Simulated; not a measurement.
Someone meant to run HF/def2-SVP on OTe (SMILES O=[Te]), triplet, at a GFN2-xTB geometry (core potentials on Te).

Here is a job for the program.
Input:
```yaml
crystal:
  periodic: [false, false, false]
  atoms:
    - {symbol: O, position_ang: [-0.00000000, -0.00000000, -1.56412833]}
    - {symbol: Te, position_ang: [0.00000000, 0.00000000, 0.24063513]}
basis:
  gaussian:
    orbitals: def2-SVP
hamiltonian:
  xc: hf
magnetization: {spin_polarized: true, initial_magnetization: 4}
```

What the program printed (banner, timings and long lists left out):

```
Functional definition: HF
459 factors; integrals over basis functions are off by at most 2.2e-4 eV
mean field evaluation 1: about -9294.3073 eV, gradient 9.0e0 eV
mean field evaluation 2: about -9294.4998 eV, gradient 9.1e0 eV
mean field evaluation 4: about -9295.0902 eV, gradient 1.5e0 eV
mean field evaluation 8: about -9295.1378 eV, gradient 1.7e-1 eV
mean field evaluation 16: about -9291.5447 eV, gradient 2.0e1 eV
mean field evaluation 32: about -9293.8860 eV, gradient 2.2e0 eV
mean field evaluation 64: about -9295.0058 eV, gradient 2.5e0 eV
mean field -9295.13889818 eV, -341.5900540366 hartree, gradient 1.7e-5 eV, S^2 6.014910; 0 other end points of the search recorded, 0 dependent functions left out
reference -9295.13889818 eV, -341.5900540366 hartree; 18, 14 occupied and 22, 26 virtual orbitals, 459 factors
Total energy: -9295.13889818 eV, -341.5900540366 hartree
```

Question: Why isn't this the intended calculation, and what should change?

Answer: 4 unpaired electrons were typed, another state of the same parity. The run ends without an error, but with the wrong result: -341.59005 Eh against -341.72531 Eh for the correct input (84.9 kcal/mol). Signs: <S^2> 6.01 in place of 2.04. Mend: 2.
```diff
   xc: hf
-magnetization: {spin_polarized: true, initial_magnetization: 4}
+magnetization: {spin_polarized: true, initial_magnetization: 2}
```
